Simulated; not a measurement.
Reactions of `[SiH3]C1N[SiH]1Cl`.

Isolated molecules relaxed with PBE0-D4/def2-TZVP; ΔE leaves out vibrations. CCSD(T)/CBS adds triple-zeta CCSD(T) − MP2 to the extrapolated MP2 energy (def2 sets, frozen cores). This one scheme is used for every species. Functionals use def2-TZVPP. Elements past krypton have def2 core potentials. For Sn outer-core shells are correlated without core-valence functions, which leaves a few kJ/mol of doubt a bond. Each species was taken in one conformer, which may not be the lowest.

```tsv
reaction	B2PLYP (kcal/mol)
`[SiH3][C@@H]1N[Si@H]1Cl` + `C=CCO` → `C=CCO[SiH3]` + `Cl[SiH]1CN1`	-20.2
`[SiH3][C@@H]1N[Si@H]1Cl` + `N=CF` → `F/C=N/[SiH3]` + `Cl[SiH]1CN1`	-11.9
`[SiH3][C@@H]1N[Si@H]1Cl` + H–F → `F[Si@H]1N[C@@H]1[SiH3]` + HCl	-10.4
`[SiH3][C@@H]1N[Si@H]1Cl` + `[Cl][SnH3]` → `[SiH3][SnH2][Cl]` + `Cl[SiH]1CN1`	-6.9
`[SiH3][C@@H]1N[Si@H]1Cl` + `CO[SiH](O)F` → `CO[SiH](F)O[SiH3]` + `Cl[SiH]1CN1`	-25.1
`[SiH3][C@@H]1N[Si@H]1Cl` → `C=N[SiH]([SiH3])Cl`	-15.5
`[SiH3][C@@H]1N[Si@H]1Cl` + `CO[SiH](N)O` → `CO[SiH](N)O[SiH3]` + `Cl[SiH]1CN1`	-25.4
`[SiH3][C@@H]1N[Si@H]1Cl` + H₂ → `[SiH3]C1N[SiH2]1` + HCl	18.4
`[SiH3][C@@H]1N[Si@H]1Cl` + H₂ → `Cl[SiH]1CN1` + SiH₄	-6.0
`[SiH3][C@@H]1N[Si@H]1Cl` + `C1NCS1` → `[SiH3]N1CSC1` + `Cl[SiH]1CN1`	-10.6
```

Q: Give the CCSD(T)/CBS values in the same order. (Best estimate.)

A: The calculation gave: -18.8, -10.1, -8.7, -7.1, -23.9, -13.9, -24.4, 19.0, -3.8, -9.6 kcal/mol.

Largest T1 diagnostic: 0.014, for `F/C=N/[SiH3]`.

Wall times of runs on species here (2 to 15 atoms): PBE0-D4/def2-TZVPP single point (21 runs), 0.05 to 8 s each on 2 to 4 threads, plus one NVIDIA H100 GPU for 2 of the runs; PBE0-D4/def2-TZVP vibrational analysis (16 runs), 0.15 s to 3.1 min each on 2 to 4 threads. They ran on various AMD EPYC, Arm Neoverse and Intel Xeon processors (where recorded). Some hosts and some GPUs were shared, so the times are rough. The program was a development build.
